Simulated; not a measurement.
Abstraction of Cl: SnH2Cl2 + CHF2 → SnH2Cl + CHClF2

Species: SnH2Cl2 `[Cl][SnH2][Cl]`, singlet; CHF2 (difluoromethyl radical) `F[CH]F`, doublet; SnH2Cl `[Cl][SnH2]`, doublet; CHClF2 (difluorochloromethane) `FC(F)Cl`, singlet. A radical takes Cl: the energy is the difference in strength between the Sn–Cl bond broken and the C–Cl bond made.

Shapes, held fixed at every level: PBE0-D4/def2-TZVP. Programs: an electronic-structure code. The zero-point and thermal change to 298 K, harmonic and unscaled (PBE0-D4/def2-TZVP), is +1.9 kJ/mol.

**Question.** Estimate ΔH(298 K) of this reaction.

**Answer.** The highest level, CCSD(T)/def2-TZVPP, gives ΔH(298 K) = +22.6 kJ/mol; the levels span -8.6 to +35.7. They disagree on the sign: 6 of 7 are positive. The column of differences is taken from that level and isn't an error. No measured value is set beside it here. Open shells run unrestricted. For atoms past krypton def2 sets carry core potentials with scalar relativity. Outer-core shells of Sn are correlated in most correlated rows, in sets that cover them unevenly. Core time is wall time times threads, on shared x86 and Arm servers, and rough.

```csv
level,kind,ΔH(298 K) (kJ/mol),less CCSD(T)/def2-TZVPP,core time (sum over the molecules)
MP2/def2-TZVPP,perturbation theory,+22.6,0.0,–
SPW92/def2-TZVPP,LDA,-8.6,-31.2,5.8 s
BHLYP-D4/def2-TZVPP,global hybrid,+35.7,+13.1,14 s
PBE0-D4/def2-TZVPP,global hybrid,+20.8,-1.8,12 s
r2SCAN0-D4/def2-TZVPP,global hybrid,+29.5,+6.9,33 s
wB97X-V/def2-TZVPP,range-separated hybrid,+27.5,+4.9,45 s
CCSD(T)/def2-TZVPP,coupled cluster or CI,+22.6,0.0,1.8 min
```

Time and hardware: 28 timed runs behind this (inputs of 4 to 5 atoms) took 0.5 to 50 s of wall time each (median 3.1 s), on 2 threads (processor not recorded). For example: PBE0-D4/def2-TZVPP single point (4 runs), 1 to 2.1 s each; r2SCAN0-D4/def2-TZVPP single point (4 runs), 1.8 to 7 s each; wB97X-V/def2-TZVPP single point (4 runs), 2.5 to 9.5 s each; PBE0-D4/def2-TZVP vibrational analysis (4 runs), 9.5 to 50 s each. This isn't a like-for-like benchmark. The program was a development build.
